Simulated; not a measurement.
Consider the redistribution: `C[O][Mg][CH3]` + `CO[Si](F)(Cl)[SeH]` → `C[O][Mg][O]C` + `C[Si](F)(Cl)[SeH]`.

Gas-phase electronic energies from the program, PBE0-D4/def2-TZVP geometries. CCSD(T)/CBS is the MP2 limit (def2-TZVPP, def2-QZVPP) plus CCSD(T) − MP2 in def2-TZVPP, frozen cores. DFT in def2-TZVPP. For Mg, Se outer-core shells are correlated without core-valence functions, which leaves a few kJ/mol of doubt a bond. Scalar relativity is left out up to krypton. Each species was taken in one conformer, which may not be the lowest.

Q: Is it downhill or uphill in electronic energy at CCSD(T)/CBS, and by how much? (Estimate.)

A: Computed: Downhill: ΔE = -0.26 eV.

Q: What do these levels give: PBE0-D4, ωB97X-V, ωB97M-V, B2PLYP, PBE, r2SCAN, PBE0, HF/def2-TZVPP, SCS-MP2/def2-TZVPP, CCSD(T)/def2-TZVPP, HF/def2-QZVPP, MP2/CBS(def2)? (Best estimate.)

A: Computed: PBE0-D4 -0.28, ωB97X-V -0.29, ωB97M-V -0.24, B2PLYP -0.28, PBE -0.28, r2SCAN -0.31, PBE0 -0.30, HF/def2-TZVPP -0.30, SCS-MP2/def2-TZVPP -0.30, CCSD(T)/def2-TZVPP -0.25, HF/def2-QZVPP -0.32, MP2/CBS(def2) -0.31 eV.

Largest T1 diagnostic among the species: 0.011.

Wall times of runs on species here: CCSD(T)/def2-TZVPP single point (4 runs), 13 s to 7.1 min each. They ran on 2 to 4 threads of various AMD EPYC and Arm Neoverse processors (where recorded), plus one NVIDIA H100 GPU for one of the runs. Some shared hosts and GPUs; development build.
